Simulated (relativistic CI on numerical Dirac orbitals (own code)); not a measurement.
**Electric-dipole lines of No LXIV**

Calculated at this level of theory: Dirac-Coulomb-Breit CI, separate exchange-only KLI orbitals for each configuration, model QED, unscaled Slater integrals (own radial code, finite nucleus).

CI space (outside the closed core [Ar] 3d10): 4s2.4p6.4d3, 4s2.4p6.4d2.4f, 4s2.4p5.4d4, 4s2.4p5.4d3.4f, 4s.4p6.4d4, 4s.4p6.4d3.4f, 4s2.4p6.4d.4f.5s, 4s2.4p6.4d2.5s, 4s2.4p6.4d2.5p, 4s2.4p5.4d3.5s, 4s2.4p6.4d2.5f, 4p6.4d4.4f, 4s.4p6.4d2.4f.5s, 4s2.4p6.4d.5s.5p, 4s2.4p6.4d2.6s, 4s2.4p6.4d2.6p, 4s2.4p6.4d2.6f, 4s2.4p6.4d2.7p, 4s2.4p6.4d.4f2, 4s2.4p6.4f3, 4s2.4p5.4d.4f3, 4s.4p6.4d.4f3, 4s2.4p6.4f2.5s, 4p6.4d5, 4p5.4d6, 4p5.4d5.4f, 4s2.4p6.4d.5s2, 4s2.4p6.4f.5s2, 4s2.4p5.4d.4f.5s2, 4s.4p6.4d.4f.5s2. Double excitations out of closed p, d and f shells are left out; levels of such configurations are missing from the list, as are those of other unlisted configurations, and high levels can miss mixing partners. These lack a partner that the ground configuration has and come out too high: 4s2.4p6.4d2.5p, 4s2.4p5.4d3.5s, 4s2.4p6.4d2.5f, 4s2.4p6.4d2.6s, 4s2.4p6.4d2.6p.

```tsv
λ vac (Å)	Lower	Upper	A (s⁻¹)	log gf	S velocity/length
26.741	4s2.4p6.4d3 2D_3/2 [1]	4s2.4p6.4d2.4f 2F°_5/2 [48]	8.05e+12	0.71	0.89
26.787	4s2.4p6.4d3 4F_5/2 [2]	4s2.4p6.4d2.4f 4G°_7/2 [124]	2.33e+12	0.30	0.89
26.804	4s2.4p6.4d3 4F_5/2 [2]	4s2.4p6.4d2.4f 4G°_5/2 [123]	4.87e+12	0.50	0.88
26.993	4s2.4p6.4d3 2H_9/2 [4]	4s2.4p6.4d2.4f 2H°_9/2 [128]	2.46e+12	0.43	0.85
27.005	4s2.4p6.4d3 4P_3/2 [3]	4s2.4p6.4d2.4f 4G°_5/2 [123]	2.99e+12	0.29	0.88
27.020	4s2.4p6.4d3 2G_7/2 [5]	4s2.4p6.4d2.4f 2H°_9/2 [128]	4.13e+12	0.66	0.90
27.030	4s2.4p6.4d3 2D_3/2 [1]	4s2.4p6.4d2.4f 2D°_3/2 [45]	6.91e+12	0.48	0.89
27.157	4s2.4p6.4d3 2H_9/2 [4]	4s2.4p6.4d2.4f 2I°_11/2 [125]	3.92e+12	0.72	0.94
27.197	4s2.4p6.4d3 2G_7/2 [5]	4s2.4p6.4d2.4f 4G°_7/2 [124]	2.86e+12	0.40	0.86
27.343	4s2.4p6.4d3 2H_9/2 [4]	4s2.4p6.4d2.4f 2H°_11/2 [120]	1.92e+12	0.41	0.92
27.475	4s2.4p6.4d3 2D_5/2 [7]	4s2.4p6.4d2.4f 2D°_5/2 [138]	5.34e+12	0.56	0.86
27.684	4s2.4p6.4d3 2D_5/2 [7]	4s2.4p6.4d2.4f 2F°_7/2 [135]	3.50e+12	0.51	0.92
27.734	4s2.4p6.4d3 4F_9/2 [9]	4s2.4p6.4d2.4f 4G°_9/2 [186]	3.13e+12	0.56	0.87
27.747	4s2.4p6.4d3 4F_9/2 [9]	4s2.4p6.4d2.4f 2H°_11/2 [185]	2.65e+12	0.57	0.93
28.067	4s2.4p6.4d3 2H_11/2 [13]	4s2.4p6.4d2.4f 2I°_13/2 [187]	2.73e+12	0.65	0.98
28.121	4s2.4p6.4d3 2H_11/2 [13]	4s2.4p6.4d2.4f 2H°_11/2 [185]	2.68e+12	0.58	0.85
28.361	4s2.4p6.4d3 2H_9/2 [4]	4s2.4p6.4d2.4f 2G°_9/2 [106]	2.52e+12	0.48	0.87
29.712	4s2.4p6.4d3 2H_11/2 [13]	4s2.4p5.4d4 2G°_9/2 [179]	3.47e+12	0.66	0.86
29.878	4s2.4p6.4d3 4F_9/2 [9]	4s2.4p5.4d4 4D°_7/2 [176]	2.89e+12	0.49	0.84
30.604	4s2.4p6.4d3 2G_9/2 [18]	4s2.4p5.4d4 4F°_9/2 [224]	3.48e+12	0.69	0.85
```

Terms are leading LS components. Brackets give the number of a level in order of energy, since labels repeat. The list gives strong lines, with weight on those to low levels, among the lowest 400 of 9109 levels, so that lines to higher ones, which can be the strongest, are missing. Levels whose partners in the same complex of configurations lie outside the list can be far off, and so can their lines. Rates are taken at the computed energies, electric ones in the length gauge. A velocity-to-length ratio far from 1 marks an uncertain rate.

At this charge energies of transitions that change n are usually good to better than 1 %, and those within a shell (Δn = 0) to a few per cent.

LS names give the leading component of a level, which can be under half, so a name can repeat, a term be missing and a line seem to break the LS rules.

Cost: the run behind this took 9.9 s (wall time) on one thread of Intel Xeon 6975P-C (Granite Rapids). The host was shared with other jobs.
